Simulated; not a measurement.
`NBC[SiH2]Cl` + NH₃ → `NBN` + `C[SiH2]Cl`  (ligand exchange at a B–C bond)

Program: an electronic-structure code. Geometries: PBE0-D4/def2-TZVP. ΔE: electronic, gas phase. CCSD(T)/CBS is the MP2 limit (def2-TZVPP, def2-QZVPP) plus CCSD(T) − MP2 in def2-TZVPP, frozen cores. This one scheme is used for every species. Functionals use def2-TZVPP. One conformer a species, not always the lowest.

```json
{"level": "PBE-D4", "ΔE (kJ/mol)": "-74.7"}
{"level": "PBE0-D4", "ΔE (kJ/mol)": "-76.3"}
{"level": "ωB97M-V", "ΔE (kJ/mol)": "-78.1"}
{"level": "MP2/CBS(def2)", "ΔE (kJ/mol)": "-75.3"}
```

Problem. What does CCSD(T)/CBS give? (An estimate is asked.)

Solution. The calculation gave: -74.9 kJ/mol. The listed levels differ from it by 0.2, -1.4, -3.2, -0.4 kJ/mol.

Largest T1 diagnostic among the species: 0.011.

The D4 term adds +8.4 kJ/mol with B3LYP and +5.0 kJ/mol with PBE0; it sums over pairs of atoms, weighted by their polarisabilities, and B3LYP, whose exchange is more repulsive, gets the larger term. In def2-TZVPP, CCSD(T) changes the Hartree–Fock value by +18.9 kJ/mol (the triples alone add +2.8 kJ/mol) and MP2 changes it by +18.5 kJ/mol.

B3LYP here is the variant with VWN-RPA as its local correlation; programs differ in this.

CCSD(T)/CBS has its own doubt, a few kJ/mol and more with outer-core shells, so smaller differences from it don't rank the levels.

Wall-clock times of runs on species here (4 to 12 atoms): PBE-D4/def2-TZVPP single point (4 runs), 1.1 to 2.9 s each on 2 to 4 threads; PBE0-D4/def2-TZVP vibrational analysis (3 runs), 7.5 to 74 s each on 2 threads. They ran on AMD EPYC 7R13 or Arm Neoverse V1 (where recorded). Some hosts were shared, and the program was a development build.
